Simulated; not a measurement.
Two isomers of CH5NOSeSi: A = `N[SiH2]C(=O)[SeH]`, B = `O[Si]1([SeH])CN1`.

Isolated molecules relaxed with PBE0-D4/def2-TZVP; ΔE leaves out vibrations. CCSD(T)/CBS is the MP2 limit (def2-TZVPP, def2-QZVPP) plus CCSD(T) − MP2 in def2-TZVPP, frozen cores. DFT in def2-TZVPP. B3LYP here is the variant with VWN-RPA as its local correlation; programs differ in this. For Se outer-core shells are correlated without core-valence functions, which leaves a few kJ/mol of doubt a bond. Scalar relativity is left out up to krypton. One conformer a species, not always the lowest.

Task: Which isomer does CCSD(T)/CBS put lower? Give the gap. (Estimate.)

Result: the program gave: B, by 97.6 kJ/mol.

Task: Give E(B) − E(A) in kJ/mol with CCSD(T)/def2-TZVPP, CCSD/def2-TZVPP, HF/def2-TZVPP, PBE-D4, B3LYP-D4, B2PLYP, MP2/def2-TZVPP. (An estimate is asked.)

Result: the program gave: CCSD(T)/def2-TZVPP -89.7, CCSD/def2-TZVPP -95.0, HF/def2-TZVPP -83.1, PBE-D4 -75.5, B3LYP-D4 -72.8, B2PLYP -80.8, MP2/def2-TZVPP -103.4. None reverses the order clearly.

Largest T1 diagnostic: 0.014.

From PBE to PBE0 (25 % exact exchange), in def2-TZVPP and without D4, E(B) − E(A) moves by −21.6 kJ/mol. In def2-TZVPP, CCSD(T) changes the Hartree–Fock value by −6.6 kJ/mol (the triples alone add +5.4 kJ/mol) and MP2 changes it by −20.3 kJ/mol.

Wall-clock times of runs on species here (10 atoms): PBE-D4/def2-TZVPP single point (2 runs), 2.3 to 2.9 s each; B3LYP-D4/def2-TZVPP single point (2 runs), 4.1 to 6.5 s each; MP2/def2-QZVPP single point (2 runs), 23 to 29 s each; CCSD(T)/def2-TZVPP single point (2 runs), 2.4 to 4.5 min each. They ran on 4 threads of Arm Neoverse V1 or Intel Xeon Platinum 8488C. The hosts were shared, and the program was a development build.
